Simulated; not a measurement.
All-electron atom: Po in [Hg] 6p4 (the NIST ground configuration). Calculated with a radial shooting solver on a logarithmic mesh with Libxc functionals: Dirac Kohn-Sham, PBE, spin-unpolarised, spherical densities, finite nucleus; open shells fill j = l - 1/2 first; Fermi nuclear charge, rms radius 5.5628 fm.

Unscreened Slater integrals over Kohn-Sham orbitals (eV). Large and small components are both included.

F0(6p3/2,6p3/2): 8.2648
F2(6p3/2,6p3/2): 4.3660
F0(6p3/2,6p1/2): 8.8522
G2(6p3/2,6p1/2): 4.5089
F0(6p3/2,6s1/2): 9.5360
G1(6p3/2,6s1/2): 5.3034
F0(6p3/2,5d5/2): 10.452
F2(6p3/2,5d5/2): 2.9404
G1(6p3/2,5d5/2): 0.99725
G3(6p3/2,5d5/2): 0.86219
F0(6p1/2,6p1/2): 9.6133
F0(6p1/2,6s1/2): 10.546
G1(6p1/2,6s1/2): 6.8864
F0(6p1/2,5d5/2): 11.918
G3(6p1/2,5d5/2): 1.4276
F0(6s1/2,6s1/2): 11.866
F0(6s1/2,5d5/2): 14.121
G2(6s1/2,5d5/2): 2.8770
F0(5d5/2,5d5/2): 20.566
F2(5d5/2,5d5/2): 10.779
F4(5d5/2,5d5/2): 7.2240

The calculation behind this took 0.18 s of wall time on one thread (processor not recorded).
